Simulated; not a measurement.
Exchange energies: the exact (Fock) value of the Kohn-Sham orbitals and density-functional approximations, as 100 (|E| - |E exact|)/|E exact|, negative where the magnitude is too small. Species: Li2+ 1s1; Eu [Xe] 4f7 6s2; Sb [Kr] 4d10 5s2 5p3. Calculated with a radial shooting solver on a logarithmic mesh with Libxc functionals: non-relativistic Kohn-Sham, LDA (Slater exchange, Perdew-Wang correlation), spin-polarised, spherical densities, point nucleus. Every spin shell is full or empty, so the densities are truly spherical. Functionals are evaluated on that one density, not self-consistently.

| functional | Li2+ | Eu | Sb |
|---|---|---|---|
| exact (hartree) | -0.921401 | -230.211 | -163.665 |
| LDA | -14.18 | -4.19 | -4.81 |
| B88 | -0.77 | +0.20 | +0.02 |
| OPTX | -0.53 | +1.69 | +1.25 |
| SOGGA | -6.47 | -1.89 | -2.26 |
| APBE | -0.43 | +0.44 | +0.31 |
| revTPSS | +0.05 | -0.78 | -0.92 |
| SCAN | +0.06 | +0.22 | +0.17 |
| r2SCAN | +0.06 | -0.04 | -0.11 |
| Tao-Mo | +0.08 | -0.69 | -0.81 |
| MVS | +0.07 | +0.15 | +0.07 |

Cost: 3 timed runs behind this took 0.05 to 0.22 s of wall time each, on one thread (processor not recorded).
